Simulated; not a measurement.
Reaction (formal exchange of groups at a Te–C bond): `F[SiH2]C[TeH]` + `NC1=NC1F` → `FC1N=C1[TeH]` + `NC[SiH2]F`

Computed with an electronic-structure code on PBE0-D4/def2-TZVP structures; ΔE is electronic, products minus reactants. CCSD(T)/CBS adds triple-zeta CCSD(T) − MP2 to the extrapolated MP2 energy (def2 sets, frozen cores). DFT in def2-TZVPP. B3LYP here is the variant with VWN-RPA as its local correlation; programs differ in this. Elements past krypton have def2 core potentials. For Te outer-core shells are correlated without core-valence functions, which leaves a few kJ/mol of doubt a bond. One conformer a species, not always the lowest.

Problem. Is it downhill or uphill in electronic energy at CCSD(T)/CBS, and by how much? (Estimate.)

Solution. Computed: Uphill: ΔE = +0.72 eV.

Problem. What do these levels give: PBE-D4, r2SCAN-D4, PBE0-D4, ωB97X-V, B2PLYP, B3LYP, HF/def2-TZVPP, MP2/def2-TZVPP, SCS-MP2/def2-TZVPP, HF/def2-QZVPP, MP2/def2-QZVPP, SCS-MP2/def2-QZVPP? (Estimate.)

Solution. The calculation gave: PBE-D4 0.77, r2SCAN-D4 0.80, PBE0-D4 0.82, ωB97X-V 0.77, B2PLYP 0.74, B3LYP 0.74, HF/def2-TZVPP 0.79, MP2/def2-TZVPP 0.74, SCS-MP2/def2-TZVPP 0.69, HF/def2-QZVPP 0.78, MP2/def2-QZVPP 0.75, SCS-MP2/def2-QZVPP 0.70 eV.

Largest T1 diagnostic among the species: 0.013.

From PBE to PBE0 (25 % exact exchange), in def2-TZVPP and without D4, ΔE moves by +0.05 eV. In def2-TZVPP, CCSD(T) changes the Hartree–Fock value by −0.09 eV (the triples alone add −0.01 eV) and MP2 changes it by −0.04 eV.

Wall-clock times of runs on species here (7 to 10 atoms): PBE-D4/def2-TZVPP single point (4 runs), 1.9 to 3.2 s each; r2SCAN-D4/def2-TZVPP single point (4 runs), 3.7 to 6 s each; PBE0-D4/def2-TZVP relaxation (4 runs), 23 to 45 s each; CCSD(T)/def2-TZVPP single point (4 runs), 91 s to 2.1 min each. They ran on 2 to 4 threads of Arm Neoverse V1 or Arm Neoverse V2 (where recorded). Some hosts were shared, so the times are rough. The program was a development build.
